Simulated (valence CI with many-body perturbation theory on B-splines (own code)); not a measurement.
Values are calculated unless marked as measured or tabulated.
## Run record, Fm XVIII

Level of theory: relativistic CI+MBPT: five valence electrons over a frozen Dirac-Fock core [Xe] 4f14 5d10, radial functions for each j: 7 s, 7 p, 7 d, 7 f, 4 g, 2 h, with the one-electron correlation potential Σ1 (screened to all orders), the two-electron term Σ2, the three-electron term Σ3, Breit, model QED; selected single and double excitations, second order for the rest, scaled by the run's own slope (own B-spline code, finite nucleus).

Command, and the settings that its task file holds:

```sh
python run_cv.py task.json out
```

```
atom Fm  Z=100  mass_number=257  rms_radius_fm=5.8852
core [Xe] 4f14 5d10
valence 5f3 6s2
avg = 1
basis = M
beyond = 1
breit = 1
cap = 32000
capref = 2200
cscale = 1
de = 0.0
dress = 0
eps = 2e-08
extrap = 1
h = 0.27
hh = 1
l2 = 3
lcore = 6
maxit = 60
n2 = 5
natural = 1
nlev = 190
nno = [4, 4, 4, 5, 3, 2]
nroot = 40
nsp = [3, 3, 3, 2, 1, 0]
pt2 = 1
qed = 1
rpa = 1
s1 = 1
s2 = 1
s3 = 1
screen = 1
tol = 2e-05
whole = 1
```

It took 23 min on 1 thread of Intel(R) Xeon(R) Processor @ 2.30GHz, with other jobs on the host.

Log. The first blocks belong to the next ion, which gives the ionisation energy. Fields: 2J, parity (1 odd), roots, reference size, generating configurations, candidates as configurations/state functions, variational space P, stored matrix elements, Davidson steps; e2 is the range of second-order energies in hartree. The first line gives the box (bohr), its intervals, the orbitals and the steps of their self-consistent field. Window is the range of levels sought, series limit the energy at which the first omitted orbital would enter, core excitation an estimate of the first excitation out of the core, left out the lowest levels not solved, and shifts from estimates the range by which levels moved from their first estimate, all in cm⁻¹.

```
rmax 10.5 intervals 61 orbitals 61 references ['5f3 6s2', '5f2 6s2 6p', '5f4 6s', '5f 6s2 6p2', '5f3 6s 6p'] scf 6 t 1.8
2J=8 par=0 roots 2 ref 25 generators 4 cand 6694/54611 P 665/3198 nnz 1.9e+06 it 5
2J=8 par=0 roots 2 ref 25 generators 26 cand 26767/287142 P 2714/15994 nnz 3.2e+07 it 6
   second order: generators 51 cand 43528/493177 e2 -0.00024 -0.00014
2J=4 par=0 roots 2 ref 25 generators 4 cand 6811/44909 P 785/3195 nnz 1.8e+06 it 5
2J=4 par=0 roots 2 ref 25 generators 31 cand 32139/284590 P 3119/15991 nnz 2.8e+07 it 6
   second order: generators 53 cand 41628/377850 e2 -0.00023 -0.00014
2J=10 par=0 roots 2 ref 16 generators 2 cand 4696/42462 P 685/3189 nnz 1.7e+06 it 5
2J=10 par=0 roots 2 ref 16 generators 30 cand 34684/325690 P 2770/15998 nnz 3e+07 it 6
   second order: generators 53 cand 50273/531425 e2 -0.00022 -0.00020
reference levels 1969, estimated 520, window 289155 1/cm; series limit 1597419, core excitation 1125623
2J=9 par=1 roots 14 ref 144 generators 27 cand 39349/1057644 P 907/6386 nnz 5.2e+06 it 8
2J=9 par=1 roots 14 ref 144 generators 94 cand 95194/3431501 P 3120/31990 nnz 8.7e+07 it 9
   second order: generators 106 cand 100377/3765390 e2 -0.00613 -0.00268
2J=3 par=1 roots 13 ref 113 generators 31 cand 44012/823539 P 1191/6393 nnz 4.5e+06 it 11
2J=3 par=1 roots 13 ref 113 generators 108 cand 102483/2347989 P 4072/31991 nnz 7.3e+07 it 12
   second order: generators 119 cand 107121/2544304 e2 -0.00492 -0.00191
2J=11 par=1 roots 11 ref 122 generators 18 cand 27680/714095 P 953/6388 nnz 5.3e+06 it 9
2J=11 par=1 roots 11 ref 122 generators 77 cand 84876/2871358 P 3147/31993 nnz 9e+07 it 9
   second order: generators 150 cand 150552/5835583 e2 -0.00520 -0.00311
2J=5 par=1 roots 15 ref 142 generators 26 cand 37650/824133 P 1036/6399 nnz 4.8e+06 it 9
2J=5 par=1 roots 15 ref 142 generators 106 cand 99295/2879299 P 3664/31994 nnz 7.7e+07 it 9
   second order: generators 118 cand 106394/3194922 e2 -0.00843 -0.00277
2J=13 par=1 roots 7 ref 89 generators 10 cand 21565/518294 P 1077/6373 nnz 5.4e+06 it 8
2J=13 par=1 roots 7 ref 89 generators 54 cand 71715/2091300 P 3345/31988 nnz 9.4e+07 it 8
   second order: generators 106 cand 127733/4421748 e2 -0.00318 -0.00211
2J=7 par=1 roots 16 ref 152 generators 27 cand 39816/1079810 P 935/6387 nnz 5.1e+06 it 9
2J=7 par=1 roots 16 ref 152 generators 114 cand 110246/3791886 P 3294/31999 nnz 8.4e+07 it 10
   second order: generators 119 cand 112239/3887082 e2 -0.00737 -0.00372
2J=15 par=1 roots 4 ref 64 generators 10 cand 14376/243806 P 1121/6399 nnz 5.3e+06 it 5
...
2J=17 par=0 roots 9 ref 29 generators 27 cand 37099/1005853 P 2932/31999 nnz 1.1e+08 it 10
   second order: generators 77 cand 79154/2502843 e2 -0.00241 -0.00127
2J=19 par=0 roots 3 ref 10 generators 3 cand 6244/68426 P 661/6394 nnz 6.9e+06 it 5
2J=19 par=0 roots 3 ref 10 generators 11 cand 25232/629285 P 2648/31827 nnz 1.4e+08 it 7
   second order: generators 35 cand 61292/1839368 e2 -0.00044 -0.00039
2J=21 par=0 roots 2 ref 3 generators 2 cand 3408/31313 P 944/6391 nnz 6.9e+06 it 5
2J=21 par=0 roots 2 ref 3 generators 12 cand 24995/517452 P 2933/26696 nnz 9.7e+07 it 6
   second order: generators 28 cand 48449/1112997 e2 -0.00021 -0.00019
left out: unestimated 412998, estimated 305314, shifts from estimates -198 to 190
operators 10.7
```

The Davidson iterations converged.

No measured levels were compared; by estimate terms of the open shell hold to a few per cent of their energy, and close levels can change places; configurations with another count of f electrons can be misplaced by thousands of cm⁻¹. Among the levels kept, up to 1500 cm⁻¹ of a level comes from second order outside the variational space, and about a tenth of that is noise between levels of different J, which matters for small intervals.

| Quantity | Value |
| --- | --- |
| Valence energy | -72.81448 hartree |
| Ionisation energy | 336.95 eV (NIST: 351 ± 17 eV (theoretical)) |
| Reference configurations for the orbitals | 5f3 6s2, 5f2 6s2 6p, 5f4 6s, 5f 6s2 6p2, 5f3 6s 6p |
| Radial orbitals | 61 |
| Box radius | 10.47 bohr |
| Largest variational space | 32000 |
| Lowest levels | (5f5/2^3 6s^2) J=9/2 0.0000, (5f5/2^3 6s^2) J=3/2 1.679, (5f5/2^2 5f7/2 6s^2) J=11/2 [a] 2.473, (5f5/2^2 6s^2 6p1/2) J=9/2 2.586, (5f5/2^3 6s^2) J=5/2 2.973, (5f5/2^2 5f7/2 6s^2) J=9/2 3.759, (5f5/2^2 5f7/2 6s^2) J=5/2 [a] 4.057, (5f5/2^2 5f7/2 6s^2) J=13/2 4.105, (5f5/2^2 5f7/2 6s^2) J=3/2 [a] 4.143, (5f5/2^2 6s^2 6p1/2) J=7/2 4.302, (5f5/2^2 5f7/2 6s^2) J=7/2 [a] 4.516, (5f5/2^2 6s^2 6p1/2) J=5/2 4.840, (5f5/2^2 6s^2 6p1/2) J=3/2 5.321, (5f5/2^2 5f7/2 6s^2) J=15/2 5.370 eV |

Levels are named by their leading jj configuration (3d3/2^4 stands for four electrons in 3d with j = 3/2), which in mixed levels can hold well under half, so a name can repeat and another be missing. Letters in brackets count levels of one name in rising energy.
